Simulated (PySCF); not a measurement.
Constitutional and geometric isomers with formula C3H5N. Isolated molecules, 0 K electronic values unless said otherwise. One relaxed conformer stands for each flexible species; it need not be the lowest. Strings in code marks are SMILES.

The brightest of the four lowest singlets (TDA) from two functionals at the same geometries (PBE0-D4/def2-TZVP), both in PySCF: PBE-D3(BJ)/def2-TZVP and B3LYP-D3(BJ)/def2-TZVP. B3LYP has the VWN-RPA correlation part, as in Gaussian. Excitations are Tamm–Dancoff values on a coarser integration grid. The basis has no diffuse functions, so Rydberg states are missing or too high.

```tsv
species	PBE-D3(BJ)/def2-TZVP (eV)
`C=C=NC`	6.03
`C1(N)=CC1`	6.58
`NCC#C`	5.82
`C=CN=C` (C–C–N–C torsion 180°)	5.83
```

Task: What does B3LYP-D3(BJ)/def2-TZVP give for each?

Result: 
- `C=C=NC`: 6.35
- `C1(N)=CC1`: 6.63
- `NCC#C`: 6.33
- `C=CN=C` (C–C–N–C torsion 180°): 6.07
Over these rows, drawn at random from the members with no instability flagged (it was tested for open shells, ions and some series alone), PBE minus B3LYP-D3(BJ): mean -0.28 eV, from -0.51 eV to -0.05 eV.
